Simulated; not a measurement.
Values are calculated unless marked as measured or tabulated.
All-electron atom: C in [He] 2s2 2p2 (the NIST ground configuration). Level of theory: non-relativistic Kohn-Sham, TPSS, spin-polarised, spherical densities, point nucleus; open shells are filled with parallel spins first; meta-GGA in the generalised Kohn-Sham scheme (a radial shooting solver on a logarithmic mesh with Libxc functionals).

Radial electron density D(r) = 4 pi r^2 rho(r):

r (bohr),D(r) (e/bohr),spin D(r)
0.01445,0.2821,0.0000556
0.01604,0.3408,0.0000672
0.01794,0.4167,0.0000823
0.02006,0.5083,0.000101
0.02226,0.6096,0.000122
0.0249,0.7389,0.000150
0.02763,0.8806,0.000182
0.0309,1.059,0.000226
0.03429,1.253,0.000278
0.03835,1.493,0.000350
0.0429,1.769,0.000446
0.0476,2.060,0.000566
0.05324,2.410,0.000742
0.05907,2.768,0.000970
0.06607,3.187,0.00131
0.07332,3.602,0.00177
0.08201,4.066,0.00247
0.09172,4.536,0.00349
0.1018,4.962,0.00485
0.1138,5.388,0.00695
0.1263,5.733,0.00973
0.1413,6.024,0.0140
0.1568,6.195,0.0195
0.1754,6.252,0.0278
0.1961,6.158,0.0393
0.2176,5.928,0.0538
0.2434,5.533,0.0747
0.2701,5.045,0.100
0.3021,4.424,0.135
0.3352,3.801,0.177
0.3749,3.136,0.231
0.4194,2.535,0.297
0.4653,2.081,0.369
0.5205,1.738,0.458
0.5775,1.571,0.553
0.646,1.547,0.666
0.7168,1.646,0.774
0.8017,1.837,0.884
0.8968,2.058,0.979
0.995,2.236,1.05
1.113,2.355,1.08
1.235,2.376,1.07
1.381,2.293,1.03
1.533,2.121,0.954
1.714,1.855,0.849
1.918,1.537,0.724
2.128,1.225,0.599
2.38,0.9050,0.463
2.641,0.6454,0.346
2.954,0.4216,0.237
3.277,0.2684,0.159
3.666,0.1556,0.0985
4.1,0.08483,0.0577
4.55,0.04549,0.0332
5.089,0.02165,0.0170
5.646,0.01007,0.00838
6.316,0.004027,0.00354
7.008,0.001561,0.00142
7.838,0.0005009,0.000472

D(r) has 2 maxima, at r = 0.173, 1.20 bohr, and minima at 0.621 bohr, inside which lie 2.13 electrons.

Time and hardware: the calculation behind this took 3.6 s (wall time) on one thread (processor not recorded).
